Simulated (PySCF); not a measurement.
One ligand changed at a time: L-Cu-X. Gas-phase values, no solvent. One relaxed conformer stands for each flexible species; it need not be the lowest. Multiplicities are imposed; where one is given, others were not computed.

These are PySCF with PBE-D3(BJ)/def2-TZVP // TPSS-D3(BJ)/def2-SVP values and carry that method's errors. All candidates: neutral, multiplicity 1. 

```yaml
HOMO: -4.82 eV
LUMO: -1.70 eV
HOMO–LUMO gap: 3.12 eV
```

Identify which member has these values.
(A) [Cu(NH3)(Cl)]
(B) [Cu(H2O)(H)]
(C) [Cu(NH3)(CN)]
(D) [Cu(CNH)(CN)]

B, [Cu(H2O)(H)]. The others give [Cu(NH3)(Cl)]: -5.03 eV, -1.69 eV, 3.35 eV; [Cu(CNH)(CN)]: -6.53 eV, -3.05 eV, 3.48 eV; [Cu(NH3)(CN)]: -5.80 eV, -1.87 eV, 3.92 eV
